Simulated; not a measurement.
One start relaxed at several levels (unnamed code in def2-TZVP; PBE unrestricted, r2SCAN unrestricted, B3LYP (VWN5) unrestricted, PBE0 unrestricted): [C3H9OSi]+, multiplicity 1.

```xyz
14

C      2.2680    -0.8104     0.0459
C      1.1514    -0.2322    -0.8354
O      0.3295     0.6379     0.0218
Si    -1.0461     1.0410     0.6307
C     -2.6932     0.2898     0.2438
H      2.9569    -1.3680    -0.5453
H      1.8698    -1.4502     0.8029
H      2.8184    -0.0188     0.5307
H      1.5805     0.3880    -1.6061
H      0.5331    -1.0302    -1.2542
H     -0.6353     2.1957     1.4753
H     -2.5903    -0.7899     0.1136
H     -3.4411     0.4705     1.0298
H     -3.1017     0.6768    -0.6536
```
Charge +1, spin multiplicity 1.

Bonds are judged by distance (1.2 times the sum of covalent radii, 1.32 for bridging hydrogen, 1.5 where pieces are held stiffly; atoms across a flat four-ring of two O, N, S or halogen bridges, and doubly bridged s-block atoms, are not joined).

| level | first stationary point | lowering from it (kcal/mol) | final structure | point group | C–C bonds (Å) | C–O bonds (Å) | C–Si bonds (Å) | lowest mode (cm⁻¹) | rough cost (core-s, shared machine) |
|---|---|---|---|---|---|---|---|---|---|
| PBE | minimum | 0.0 | same bonds | C1 | 1.508 | 1.480 | 1.828 | 38 | 500 |
| r2SCAN | minimum | 0.0 | same bonds | C1 | 1.502 | 1.475 | 1.814 | 34 | 1000 |
| B3LYP (VWN5) | minimum | 0.0 | same bonds | C1 | 1.507 | 1.476 | 1.823 | 36 | 1000 |
| PBE0 | minimum | 0.0 | same bonds | C1 | 1.501 | 1.458 | 1.815 | 36 | 1000 |

No other multiplicity that converged ends lower. At the end point <S²> = 0.00.
